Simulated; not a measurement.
Dispersion coefficients C6 (hartree bohr^6) between ground-configuration atoms and ions, from the Casimir-Polder integral (3/pi) of alpha_A(iw) alpha_B(iw). All-electron calculation, scalar-relativistic Kohn-Sham, LDA (Slater exchange, Perdew-Wang correlation), spin-polarised, spherical densities, finite nucleus; open shells are filled with parallel spins first (spin-orbit coupling, left out, can overturn this in heavy ions); Fermi nuclear charge, rms radius of each element as measured or else 0.836 A^(1/3) + 0.57 fm. Program: a radial shooting solver on a logarithmic mesh with Libxc functionals. Response by self-consistent Sternheimer equations with the Hartree and adiabatic LDA kernel, the relativistic mass of each level held fixed and spin-orbit coupling left out. For heavy and open-shell atoms this level of theory can miss by tens of per cent.

C6      Hg    Hs+     Rb     Te     Cs      N
Hg   328.1
Hs+  312.3  300.7
Rb   848.8  748.6   3894
Te   381.8  361.2   1014  447.5
Cs    1033  913.3   4750   1233   5802
N    94.96  91.59  223.3  109.9  272.6  28.01

Static polarisabilities (bohr^3): Hg ([Hg]) 33.77, Hs+ ([Rn] 5f14 6d5 7s2) 27.98, Rb ([Kr] 5s1) 280.2, Te ([Kr] 4d10 5s2 5p4) 40.70, Cs ([Xe] 6s1) 355.1, N ([He] 2s2 2p3) 8.191. The combination rule 2 Ca Cb / ((alpha_b/alpha_a) Ca + (alpha_a/alpha_b) Cb) gives 91.70 for Hs+-N, against 91.59 from the integral.

Cost: 6 timed runs behind this took 0.47 to 4.7 s of wall time each (median 2.7 s), on one thread (processor not recorded).
